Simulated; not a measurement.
A set of 12 reactions (redistribution), with CCSD(T)/CBS values in kJ/mol:

| reaction | ΔE |
| --- | --- |
| `[NH2][Zn][O][SiH3]` + `B[SiH](Cl)O[SiH3]` → `[BH2][Zn][NH2]` + `[SiH3]O[SiH](Cl)O[SiH3]` | -81.4 |
| `O[Si](Br)(Br)Br` + `CO[SiH](N)O` → `Br[SiH](Br)Br` + `CO[Si](N)(O)O` | -19.1 |
| `CB(F)[SeH]` + `[Cl][Al]([Cl])[Br]` → `CB(Cl)[SeH]` + `[F][Al]([Cl])[Br]` | 22.5 |
| `[CH3][Al]([CH3])[O]BCl` + `CB(O)O` → `CBCl` + `[CH3][Al]([CH3])[O]B(O)O` | 17.7 |
| `[OH][Zr]([F])([F])[SH]` + `S[Si]Br` → `[F][Zr]([F])([SH])[SH]` + `O[Si]Br` | 4.5 |
| `[CH3][Zn-]1[O]C(C(F)(F)F)=CC(C(F)(F)F)=[O+]1` + `[NH2][Sn][OH]` → `[CH3][Zn][NH2]` + `[OH][Sn-]1[O]C(C(F)(F)F)=CC(C(F)(F)F)=[O+]1` | 9.3 |
| `[CH3][SnH2][Cl]` + `[SiH3][O][Al]([Cl])[Cl]` → `[Cl][SnH2][Cl]` + `[CH3][Al]([Cl])[O][SiH3]` | 51.8 |
| `C[O][Al]([F])[F]` + `NB(F)Br` → `C[O][Al]([F])[Br]` + `NB(F)F` | -45.8 |
| `CC(C)[NH][AlH][Cl]` + `B[NH][AlH2]` → `B[NH][AlH][Cl]` + `CC(C)[NH][AlH2]` | 5.4 |
| `O[SiH]1[NH][AlH]1` + `S[CH2][SbH2]` → `O[Si]1(CS)[NH][AlH]1` + `[SbH3]` | -31.8 |
| `[OH][Al]([OH])[F]` + `BC[SiH3]` → `[OH][Al]([F])[CH2][SiH3]` + `BO` | -9.2 |
| `CB(O)Br` + `C=C(N)[SiH2][SiH3]` → `C=C(N)B(C)O` + `[SiH3][SiH2]Br` | -20.8 |

Gas-phase electronic energies from the program, PBE0-D4/def2-TZVP geometries. CCSD(T)/CBS adds triple-zeta CCSD(T) − MP2 to the extrapolated MP2 energy (def2 sets, frozen cores). This one scheme is used for every species. Functionals use def2-TZVPP. B3LYP here is the variant with VWN-RPA as its local correlation; programs differ in this. Elements past krypton have def2 core potentials. For Br, Sb, Se, Sn, Zr outer-core shells are correlated without core-valence functions, which leaves a few kJ/mol of doubt a bond. Scalar relativity is left out up to krypton. One conformer a species, not always the lowest. Close contacts that the SMILES don't draw, and that count in the energies: Cl···Al 2.55 Å in `[CH3][Al]([CH3])[O]BCl`; H···Al 1.99 Å in `B[NH][AlH][Cl]`.

Q: Give the mean, mean absolute and largest difference (level minus CCSD(T)/CBS, kJ/mol) for: PBE-D4, r2SCAN-D4, PBE0-D4, B3LYP-D4, B2PLYP, B3LYP, HF/def2-TZVPP, MP2/def2-TZVPP, CCSD(T)/def2-TZVPP, HF/def2-QZVPP, MP2/def2-QZVPP, HF/CBS(def2), MP2/CBS(def2), CCSD/CBS(def2). (An estimate is asked.)

A: Computed: 
| level | mean | mean absolute | largest |
| --- | --- | --- | --- |
| PBE-D4 | -2.1 | 5.2 | -11.9 |
| r2SCAN-D4 | -2.2 | 3.5 | -10.1 |
| PBE0-D4 | -2.1 | 3.6 | -9.9 |
| B3LYP-D4 | -2.2 | 4.1 | -8.1 |
| B2PLYP | -0.6 | 2.5 | -6.3 |
| B3LYP | -1.4 | 4.2 | -10.5 |
| HF/def2-TZVPP | 0.2 | 12.1 | 30.8 |
| MP2/def2-TZVPP | 0.6 | 2.8 | 6.2 |
| CCSD(T)/def2-TZVPP | 0.1 | 2.6 | 5.2 |
| HF/def2-QZVPP | 0.2 | 11.8 | 30.0 |
| MP2/def2-QZVPP | 0.6 | 3.2 | -8.1 |
| HF/CBS(def2) | 0.3 | 11.8 | 29.9 |
| MP2/CBS(def2) | 0.5 | 3.4 | -10.1 |
| CCSD/CBS(def2) | 0.1 | 2.0 | -5.7 |

The largest T1 diagnostic in the set is 0.018, for `[F][Zr]([F])([SH])[SH]` (customary mark 0.02).

CCSD(T)/CBS is a level of theory with its own doubt, and the functionals carry their triple-zeta basis error, so these figures describe this set and don't rank the functionals.

Wall-clock times of runs on species here (4 to 19 atoms): PBE-D4/def2-TZVPP single point (48 runs), 0.4 to 23 s each on 2 to 11 threads, plus one NVIDIA H100 GPU for 8 of the runs; B3LYP-D4/def2-TZVPP single point (48 runs), 0.5 to 11 s each on 2 to 11 threads, plus one NVIDIA H100 GPU for 8 of the runs; r2SCAN-D4/def2-TZVPP single point (48 runs), 0.75 to 16 s each on 2 to 11 threads, plus one NVIDIA H100 GPU for 8 of the runs; MP2/def2-QZVPP single point (41 runs), 3.3 to 48 s each on 2 to 11 threads, plus one NVIDIA H100 GPU for 7 of the runs; PBE0-D4/def2-TZVP relaxation (48 runs), 1.9 s to 2.9 min each on 2 to 11 threads, plus one NVIDIA H100 GPU for 9 of the runs; PBE0-D4/def2-TZVP vibrational analysis (38 runs), 3.5 s to 4.3 min each on 2 to 4 threads, plus one NVIDIA H100 GPU for one of the runs. They ran on various AMD EPYC, Arm Neoverse and Intel Xeon processors (where recorded). Some hosts and some GPUs were shared with other jobs. The program was a development build.
